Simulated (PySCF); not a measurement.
Al(Me)2(NHiPr), SMILES CC(C)[NH][Al]([CH3])[CH3] (GFN2-xTB optimised geometry):

```
21

Al    -0.683     0.334     0.000
C     -1.874    -1.270    -0.002
H     -1.813    -1.844    -0.932
H     -2.918    -0.963     0.110
H     -1.658    -1.973     0.807
C     -1.443     2.181     0.000
H     -1.060     2.783     0.830
H     -2.533     2.187     0.079
H     -1.191     2.729    -0.913
N      1.109     0.334     0.000
C      2.184    -0.642    -0.047
C      1.603    -2.027     0.197
C      2.913    -0.597    -1.395
H      1.498     1.273    -0.064
H      2.918    -0.421     0.747
H      2.384    -2.783     0.193
H      1.092    -2.042     1.157
H      0.878    -2.250    -0.584
H      3.717    -1.330    -1.420
H      2.210    -0.813    -2.197
H      3.339     0.390    -1.566
```

Method: PySCF 2.14.0 with PBE0/def2-SVP.

Task: What are the frontier orbital energies and the dipole moment?

Result: HOMO-2 -8.45 eV, HOMO-1 -7.45 eV, HOMO -6.48 eV, LUMO 0.28 eV, LUMO+1 0.73 eV; dipole moment 0.79 D.

On the same geometry PBE/def2-SVP in PySCF gives HOMO-2 -7.07 eV, HOMO-1 -6.13 eV, HOMO -5.17 eV, LUMO -0.49 eV, LUMO+1 -0.04 eV; dipole moment 0.89 D.

Meta-Löwdin charges at PBE0/def2-SVP: Al1 0.77, C2 -0.60, H3 0.11, H4 0.11, H5 0.11, C6 -0.60, H7 0.11, H8 0.11, H9 0.11, N10 -0.55, C11 0.07, C12 -0.30, C13 -0.30, H14 0.20, H15 0.08, H16 0.10, H17 0.10, H18 0.10, H19 0.09, H20 0.10, H21 0.09.
